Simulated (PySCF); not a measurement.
Isomers of C5H13FOSi2.

All values: PBE0/pcSseg-1 (PySCF) at GFN2-xTB geometries, gas phase, one conformer each.

Question: Rank by HOMO energy, lowest first.
A. `[CH3:1][SiH:2]([CH3:3])[Si@@H:4]([CH3:5])[C@H:6]([F:7])[CH:8]=[O:9]` with C1–Si2–Si4–C5 162°, Si2–Si4–C6–F7 59°, Si4–C6–C8–O9 -72°
B. `[CH3:1][O:2][C@@H:3]([F:4])[SiH2:5][SiH2:6][CH:7]1[CH2:8][CH2:9]1` with C1–O2–C3–F4 67°, O2–C3–Si5–Si6 -49°, C3–Si5–Si6–C7 -63°, Si5–Si6–C7–C8 -151°
C. `[CH2:1]=[C:2]([F:3])[CH2:4][Si@:5]([CH3:6])([SiH3:7])[O:8][CH3:9]` with C1–C2–C4–Si5 99°, C2–C4–Si5–C6 70°, C4–Si5–O8–C9 179°
D. `[F:1][CH2:2][C:3]1([O:4][CH2:5][SiH3:6])[CH2:7][SiH2:8][CH2:9]1` with F1–C2–C3–O4 78°, C2–C3–O4–C5 -61°, C3–O4–C5–Si6 -161°, C2–C3–C7–Si8 104°, C3–C7–Si8–C9 10°, C7–Si8–C9–C3 -10°, C2–C3–C9–Si8 -103°
E. `[CH3:1][SiH2:2][CH2:3][C@H:4]([SiH2:5][F:6])[C:7]([CH3:8])=[O:9]` with C1–Si2–C3–C4 141°, Si2–C3–C4–Si5 169°, C3–C4–Si5–F6 54°, C3–C4–C7–C8 178°

Answer: B (-7.81 eV), E (-7.63 eV), A (-7.47 eV), D (-7.31 eV), C (-7.04 eV).

Question: Rank by dipole moment, highest first.
A. `[CH3:1][SiH:2]([CH3:3])[Si@@H:4]([CH3:5])[C@H:6]([F:7])[CH:8]=[O:9]` with C1–Si2–Si4–C5 162°, Si2–Si4–C6–F7 59°, Si4–C6–C8–O9 -72°
B. `[CH3:1][C:2](=[O:3])[C@@H:4]([SiH3:5])[CH2:6][SiH2:7][CH2:8][F:9]` with C1–C2–C4–Si5 78°, C2–C4–C6–Si7 -33°, C4–C6–Si7–C8 -156°, C6–Si7–C8–F9 62°
C. `[CH3:1][O:2][C@@H:3]([F:4])[SiH2:5][SiH2:6][CH:7]1[CH2:8][CH2:9]1` with C1–O2–C3–F4 67°, O2–C3–Si5–Si6 -49°, C3–Si5–Si6–C7 -63°, Si5–Si6–C7–C8 -151°
D. `[CH3:1][SiH:2]([CH3:3])[SiH2:4][C@@:5]([CH3:6])([F:7])[CH:8]=[O:9]` with C1–Si2–Si4–C5 -59°, Si2–Si4–C5–C6 -163°, Si4–C5–C8–O9 73°
E. `[CH3:1][SiH:2]([CH3:3])[SiH2:4][C@@H:5]([CH:6]=[O:7])[CH2:8][F:9]` with C1–Si2–Si4–C5 -86°, Si2–Si4–C5–C6 57°, Si4–C5–C6–O7 -69°, Si4–C5–C8–F9 175°

Answer: B (4.33 D), E (2.78 D), A (2.38 D), D (1.80 D), C (1.16 D).

Question: Rank by the lowest IAO charge on any atom, highest value first.
A. `[CH3:1][C:2](=[O:3])[C@@H:4]([SiH3:5])[CH2:6][SiH2:7][CH2:8][F:9]` with C1–C2–C4–Si5 78°, C2–C4–C6–Si7 -33°, C4–C6–Si7–C8 -156°, C6–Si7–C8–F9 62°
B. `[CH3:1][SiH2:2][CH2:3][C@H:4]([SiH2:5][F:6])[C:7]([CH3:8])=[O:9]` with C1–Si2–C3–C4 141°, Si2–C3–C4–Si5 169°, C3–C4–Si5–F6 54°, C3–C4–C7–C8 178°
C. `[CH3:1][SiH:2]([CH3:3])[SiH2:4][C@@:5]([CH3:6])([F:7])[CH:8]=[O:9]` with C1–Si2–Si4–C5 -59°, Si2–Si4–C5–C6 -163°, Si4–C5–C8–O9 73°
D. `[CH3:1][O:2][C@@H:3]([F:4])[SiH2:5][SiH2:6][CH:7]1[CH2:8][CH2:9]1` with C1–O2–C3–F4 67°, O2–C3–Si5–Si6 -49°, C3–Si5–Si6–C7 -63°, Si5–Si6–C7–C8 -151°
E. `[F:1][CH2:2][C:3]1([O:4][CH2:5][SiH3:6])[CH2:7][SiH2:8][CH2:9]1` with F1–C2–C3–O4 78°, C2–C3–O4–C5 -61°, C3–O4–C5–Si6 -161°, C2–C3–C7–Si8 104°, C3–C7–Si8–C9 10°, C7–Si8–C9–C3 -10°, C2–C3–C9–Si8 -103°
F. `[CH3:1][CH2:2][C@H:3]1[CH2:4][Si@:5]([F:6])([O:7][SiH3:8])[CH2:9]1` with C1–C2–C3–C4 177°, C4–Si5–O7–Si8 137°

Answer: D (-0.404 e), A (-0.541 e), E (-0.570 e), C (-0.707 e), B (-0.728 e), F (-0.870 e).

All values together:

```
                        SMILES  μ (D)  HOMO (eV)  LUMO (eV)  lowest IAO charge (e)  highest IAO charge (e)  lowest Hirshfeld charge (e)  highest Hirshfeld charge (e)
  C[SiH](C)[SiH2][C@@H](C=O)CF   2.78      -7.56      -1.03             -0.709 (C)             +0.662 (Si)                   -0.217 (C)                   +0.296 (Si)
C[SiH](C)[Si@@H](C)[C@H](F)C=O   2.38      -7.47      -1.02             -0.705 (C)             +0.634 (Si)                   -0.224 (O)                   +0.291 (Si)
 C[SiH](C)[SiH2][C@@](C)(F)C=O   1.80      -7.47      -1.16             -0.707 (C)             +0.649 (Si)                   -0.222 (O)                   +0.295 (Si)
     C=C(F)C[Si@](C)([SiH3])OC   1.88      -7.04       0.02             -0.733 (C)             +1.026 (Si)                   -0.227 (O)                   +0.370 (Si)
  C[SiH2]C[C@H]([SiH2]F)C(C)=O   2.77      -7.63      -0.89             -0.728 (C)             +1.089 (Si)                   -0.225 (C)                   +0.431 (Si)
  CO[C@@H](F)[SiH2][SiH2]C1CC1   1.16      -7.81       0.17             -0.404 (C)             +0.478 (Si)                 -0.132 (F/C)                   +0.249 (Si)
  CC[C@H]1C[Si@](F)(O[SiH3])C1   1.26      -7.75       0.19             -0.870 (O)             +1.491 (Si)                   -0.303 (O)                   +0.512 (Si)
       FCC1(OC[SiH3])C[SiH2]C1   1.18      -7.31       0.26             -0.570 (C)             +0.735 (Si)                   -0.179 (C)                   +0.350 (Si)
 CC(=O)[C@@H]([SiH3])C[SiH2]CF   4.33      -7.07      -1.14             -0.541 (C)             +0.772 (Si)                   -0.164 (O)                   +0.335 (Si)
```

Conformers: `[CH3:1][SiH:2]([CH3:3])[SiH2:4][C@@H:5]([CH:6]=[O:7])[CH2:8][F:9]` with C1–Si2–Si4–C5 -86°, Si2–Si4–C5–C6 57°, Si4–C5–C6–O7 -69°, Si4–C5–C8–F9 175°; `[CH3:1][SiH:2]([CH3:3])[Si@@H:4]([CH3:5])[C@H:6]([F:7])[CH:8]=[O:9]` with C1–Si2–Si4–C5 162°, Si2–Si4–C6–F7 59°, Si4–C6–C8–O9 -72°; `[CH3:1][SiH:2]([CH3:3])[SiH2:4][C@@:5]([CH3:6])([F:7])[CH:8]=[O:9]` with C1–Si2–Si4–C5 -59°, Si2–Si4–C5–C6 -163°, Si4–C5–C8–O9 73°; `[CH2:1]=[C:2]([F:3])[CH2:4][Si@:5]([CH3:6])([SiH3:7])[O:8][CH3:9]` with C1–C2–C4–Si5 99°, C2–C4–Si5–C6 70°, C4–Si5–O8–C9 179°; `[CH3:1][SiH2:2][CH2:3][C@H:4]([SiH2:5][F:6])[C:7]([CH3:8])=[O:9]` with C1–Si2–C3–C4 141°, Si2–C3–C4–Si5 169°, C3–C4–Si5–F6 54°, C3–C4–C7–C8 178°; `[CH3:1][O:2][C@@H:3]([F:4])[SiH2:5][SiH2:6][CH:7]1[CH2:8][CH2:9]1` with C1–O2–C3–F4 67°, O2–C3–Si5–Si6 -49°, C3–Si5–Si6–C7 -63°, Si5–Si6–C7–C8 -151°; `[CH3:1][CH2:2][C@H:3]1[CH2:4][Si@:5]([F:6])([O:7][SiH3:8])[CH2:9]1` with C1–C2–C3–C4 177°, C4–Si5–O7–Si8 137°; `[F:1][CH2:2][C:3]1([O:4][CH2:5][SiH3:6])[CH2:7][SiH2:8][CH2:9]1` with F1–C2–C3–O4 78°, C2–C3–O4–C5 -61°, C3–O4–C5–Si6 -161°, C2–C3–C7–Si8 104°, C3–C7–Si8–C9 10°, C7–Si8–C9–C3 -10°, C2–C3–C9–Si8 -103°; `[CH3:1][C:2](=[O:3])[C@@H:4]([SiH3:5])[CH2:6][SiH2:7][CH2:8][F:9]` with C1–C2–C4–Si5 78°, C2–C4–C6–Si7 -33°, C4–C6–Si7–C8 -156°, C6–Si7–C8–F9 62°.

Time and hardware: 9 timed runs behind this (PBE0/pcSseg-1 NMR shielding; inputs of 22 atoms) took 59 s to 2 min of wall time each (median 1.9 min), on one thread of various AMD EPYC and Arm Neoverse processors. The hosts were shared, so the times are rough.
